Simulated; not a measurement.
The nuclear charge of neutral copernicium is varied continuously with 112 electrons held in [Rn] 5f14 6d10 7s2 (a fixed model configuration). Calculated with a radial shooting solver on a logarithmic mesh with Libxc functionals: scalar-relativistic Kohn-Sham, PBE, spin-polarised, spherical densities, point nucleus. By the Hellmann-Feynman theorem dE/dZ = E(electron-nucleus)/Z, the electronic potential at the nucleus. The scalar-relativistic energy here is not variational (the density holds large components alone), so the two differ by a part that grows with Z.

| Z | E (hartree) | E(electron-nucleus)/Z (hartree) | HOMO | e(HOMO) (eV) | <r> HOMO (bohr) |
|---|---|---|---|---|---|
| 111.8 | -46839.0569 | -1126.63 | 6d | -5.972 | 1.786 |
| 111.9 | -46954.4812 | -1128.89 | 6d | -6.982 | 1.770 |
| 112 | -47070.1458 | -1131.16 | 6d | -8.016 | 1.754 |
| 112.1 | -47186.0515 | -1133.43 | 6d | -9.072 | 1.739 |
| 112.2 | -47302.1990 | -1135.72 | 6d | -10.150 | 1.725 |
| 112.3 | -47418.5892 | -1138.00 | 6d | -11.249 | 1.711 |
| 112.4 | -47535.2229 | -1140.30 | 6d | -12.368 | 1.697 |
| 112.5 | -47652.1009 | -1142.60 | 6d | -13.506 | 1.684 |

The central difference of E at Z = 112 is -1157.851 hartree, to compare with the third column; the second derivative is -24.1 hartree.

Run times: 8 timed runs behind this needed 0.48 to 0.53 s of wall time each (median 0.5 s), on one thread (processor not recorded).
